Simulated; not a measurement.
Input (PBE0/def2-TZVPD):

Input:
```yaml
crystal:
  periodic: [false, false, false]
  atoms:
    - {symbol: Sn, position_ang: [-0.63583677, 0.47277619, -0.54053058]}
    - {symbol: O, position_ang: [-1.68753965, -1.20796526, -0.44194489]}
    - {symbol: Br, position_ang: [1.29406158, -0.39928822, 0.87320252]}
basis:
  gaussian:
    orbitals: def2-TZVPD
hamiltonian:
  xc: {name: PBE0}
total_charge: -1
```

Output:

```
Functional definition: PBE0
integrals: 0.08 GiB planned
1144 factors; their error is unknown
mean field: 0.73 GiB planned
mean field evaluation 1: about -77915.0323 eV, gradient 3.8e1 eV
mean field evaluation 2: about -77810.2331 eV, gradient 1.8e2 eV
mean field evaluation 4: about -77918.0388 eV, gradient 6.8e0 eV
mean field evaluation 8: about -77918.1108 eV, gradient 1.4e-1 eV
mean field evaluation 16: about -77918.5098 eV, gradient 9.9e-5 eV
mean field -77918.50983636 eV, -2863.4524214233 hartree, gradient 1.7e-5 eV, S^2 0.000000; 0 other end points of the search recorded, 0 dependent functions left out
reference -77918.50986891 eV, -2863.4524226194 hartree; 33, 33 occupied and 120, 120 virtual orbitals, 1144 factors
Total energy: -77918.50986891 eV, -2863.4524226194 hartree
```

This state (charge -1, singlet) is run at the relaxed geometry of the species with charge 0 and multiplicity 2.
